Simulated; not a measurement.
One start relaxed at several levels (unnamed code in def2-TZVP; PBE unrestricted, r2SCAN unrestricted, B3LYP (VWN5) unrestricted, PBE0 unrestricted): SiH(Me)3, multiplicity 1.

```xyz
14

Si     0.0643     0.2149     0.4824
C     -0.9091     1.3654    -0.6636
C      1.7748    -0.0981    -0.2838
C     -0.9051    -1.4414     0.6386
H      0.1881     0.8611     1.7836
H     -1.0773     0.9712    -1.6677
H     -1.8923     1.6192    -0.2525
H     -0.4143     2.3415    -0.8184
H      2.3611    -0.7775     0.3342
H      1.6839    -0.5965    -1.2758
H      2.3124     0.8039    -0.4323
H     -0.9979    -1.8824    -0.2429
H     -1.8449    -1.2615     1.0964
H     -0.3436    -2.1197     1.3018
```
Charge 0, spin multiplicity 1.

Bonds are judged by distance (1.2 times the sum of covalent radii, 1.32 for bridging hydrogen, 1.5 where pieces are held stiffly; atoms across a flat four-ring of two O, N, S or halogen bridges, and doubly bridged s-block atoms, are not joined).

```
level         first stationary point  lowering from it (kcal/mol)          final structure  point group  C–Si bonds (Å)   C–H bonds (Å)  Si–H bonds (Å)  lowest mode (cm⁻¹)  rough cost (core-s, shared machine)
------------  ----------------------  ---------------------------  -----------------------  -----------  --------------  --------------  --------------  ------------------  -----------------------------------
PBE                          minimum                          0.0  same bonds, tetrahedral          C3v           1.886  1.100 to 1.101           1.504                 144                                  400
r2SCAN                       minimum                          0.0  same bonds, tetrahedral          C3v           1.874  1.093 to 1.094           1.494                 150                                  600
B3LYP (VWN5)                 minimum                          0.0  same bonds, tetrahedral          C3v           1.882           1.093           1.490                 148                                  800
PBE0                         minimum                          0.0  same bonds, tetrahedral          C3v             ___  1.093 to 1.094             ___                 148                                  600
```

Problem. Estimate the withheld PBE0 entries.

Solution. 
- PBE0, C–Si bonds (Å): 1.875
- PBE0, Si–H bonds (Å): 1.495

No other multiplicity that converged ends lower. At the end point <S²> = 0.00.
